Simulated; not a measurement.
Input:

Input:
```yaml
crystal:
  periodic: [false, false, false]
  atoms:
    - {symbol: K, position_ang: [-0.00000000, -0.00000000, -1.27568737]}
    - {symbol: Cl, position_ang: [0.00000000, 0.00000000, 1.42576824]}
basis:
  gaussian:
    orbitals: def2-TZVP
hamiltonian:
  xc: {name: SVWN5}
relax: {f_tol: 0.003, max_steps: 100}
```

Q: What final total energy does it print?

A: -1056.99891 Eh (SVWN5/def2-TZVP). The basis has 70 functions.
